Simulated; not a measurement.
Program: an electronic-structure code.

Input file:

```yaml
crystal:
  periodic: [false, false, false]
  atoms:
    - { symbol: W, position_ang: [0.078016, -0.249727, 0.078016] }
    - { symbol: H, position_ang: [0.428029, 0.057408, 1.714042] }
    - { symbol: H, position_ang: [1.714043, 0.057408, 0.428029] }
    - { symbol: H, position_ang: [-0.818179, 0.884751, -0.81818] }
    - { symbol: H, position_ang: [-1.137019, 0.56777, 0.94326] }
    - { symbol: F, position_ang: [-0.308451, -2.01538, -0.308452] }
    - { symbol: H, position_ang: [0.94326, 0.56777, -1.137018] }
basis:
  gaussian: { orbitals: def2-SVP }
hamiltonian:
  xc: blyp
neb:
  order_check: false
  images: 7
  f_tol: 0.05
  max_iterations: 8
  final_atoms:
    - { symbol: W, position_ang: [0.07788727, -0.24994363, 0.07797704] }
    - { symbol: H, position_ang: [0.4285916, 0.0575884, 1.71367223] }
    - { symbol: H, position_ang: [1.71380337, 0.0572971, 0.42799438] }
    - { symbol: H, position_ang: [-1.13636663, 0.56862934, 0.94320784] }
    - { symbol: H, position_ang: [-0.81867879, 0.88391172, -0.81851859] }
    - { symbol: F, position_ang: [-0.30852059, -2.01544845, -0.30780442] }
    - { symbol: H, position_ang: [0.94298277, 0.56796551, -1.13683148] }
  initial_path:
    images:
      - { positions_ang: [[0.078016, -0.249727, 0.078016], [0.428029, 0.057408, 1.714042], [1.714043, 0.057408, 0.428029], [-0.818179, 0.884751, -0.81818], [-1.137019, 0.56777, 0.94326], [-0.308451, -2.01538, -0.308452], [0.94326, 0.56777, -1.137018]] }
      - { positions_ang: [[0.05850756, -0.18735658, 0.05850749], [0.55921704, 0.04361968, 1.70225168], [1.70225253, 0.04361968, 0.55921692], [-0.61404905, 1.09350152, -0.61404987], [-1.28276849, 0.4253558, 0.70744072], [-0.23090131, -1.97409591, -0.23090213], [0.70744073, 0.4253558, -1.28276781]] }
      - { positions_ang: [[0.03899912, -0.12498617, 0.03899899], [0.69040508, 0.02983137, 1.69046136], [1.69046206, 0.02983137, 0.69040483], [-0.40991911, 1.30225205, -0.40991974], [-1.42851799, 0.28294161, 0.47162144], [-0.15335162, -1.93281183, -0.15335225], [0.47162145, 0.2829416, -1.42851762]] }
      - { positions_ang: [[0.01949068, -0.06261575, 0.01949048], [0.82159312, 0.01604305, 1.67867104], [1.67867159, 0.01604305, 0.82159275], [-0.20578916, 1.51100257, -0.20578961], [-1.57426748, 0.14052741, 0.23580216], [-0.07580193, -1.89152774, -0.07580238], [0.23580218, 0.14052741, -1.57426743]] }
      - { positions_ang: [[-1.776e-05, -0.00024534, -1.803e-05], [0.95278116, 0.00225474, 1.66688072], [1.66688111, 0.00225473, 0.95278067], [-0.00165921, 1.7197531, -0.00165948], [-1.72001697, -0.00188679, -1.713e-05], [0.00174776, -1.85024365, 0.00174749], [-1.709e-05, -0.00188679, -1.72001724]] }
      - { positions_ang: [[0.0194585, -0.06266991, 0.01948074], [0.82173377, 0.01608815, 1.67857859], [1.67861168, 0.01601533, 0.8215841], [-0.28533607, 1.43197216, 0.23455735], [-1.49468243, 0.21956284, -0.20464249], [-0.07581933, -1.89154485, -0.07564048], [0.23573287, 0.14057628, -1.5742208]] }
      - { positions_ang: [[0.03893476, -0.12509448, 0.03897951], [0.69068638, 0.02992157, 1.69027647], [1.69034224, 0.02977592, 0.69038753], [-0.56901292, 1.14419122, 0.47077418], [-1.26934788, 0.44101247, -0.40926786], [-0.15338641, -1.93284605, -0.15302846], [0.47148284, 0.28303936, -1.42842436]] }
      - { positions_ang: [[0.05841102, -0.18751906, 0.05847827], [0.55963899, 0.04375499, 1.70197435], [1.7020728, 0.04353651, 0.55919095], [-0.85268978, 0.85641028, 0.70699101], [-1.04401333, 0.66246209, -0.61389322], [-0.2309535, -1.97414725, -0.23041644], [0.7072328, 0.42550244, -1.28262792]] }
      - { positions_ang: [[0.07788727, -0.24994363, 0.07797704], [0.4285916, 0.0575884, 1.71367223], [1.71380337, 0.0572971, 0.42799438], [-1.13636663, 0.56862934, 0.94320784], [-0.81867879, 0.88391172, -0.81851859], [-0.30852059, -2.01544845, -0.30780442], [0.94298277, 0.56796551, -1.13683148]] }
  n_images: 5
```

Launched with:

```bash
$ dft run input.yaml --threads 1 --pin off --max-ram 2048MiB --backend cpu --events-out ev --progress --plain --runs-dir out
```

Does this input run?

The program refused the input.

```
Error: YAML parse error: error: line 39 column 3: unknown field `n_images`, expected one of images, spring, climbing, order_check, relax_end_points, f_tol, exx_force_gate, max_iterations, max_displacement, density_extrapolation, optimiser, initial_path, freeze_fraction, magnetization_jump, magnetization_bend, levels_near_fermi, parallel_images, constraints, final_atoms
  --> <input>:39:3
   |
37 |       - { positions_ang: [[0.05841102, -0.18751906, 0.05847827], [0…
38 |       - { positions_ang: [[0.07788727, -0.24994363, 0.07797704], [0…
39 |   n_images: 5
   |   ^ unknown field `n_images`, expected one of images, spring, climbing, order_check, relax_end_points, f_tol, exx_force_gate, max_iterations, max_displacement, density_extrapolation, optimiser, initial_path, freeze_fraction, magnetization_jump, magnetization_bend, levels_near_fermi, parallel_images, constraints, final_atoms
```

The BLYP/def2-SVP path search behind this (7 atoms in its input) lasted 0.02 s of wall time on one thread of Arm Neoverse V2. The host was shared, and the program was a development build.
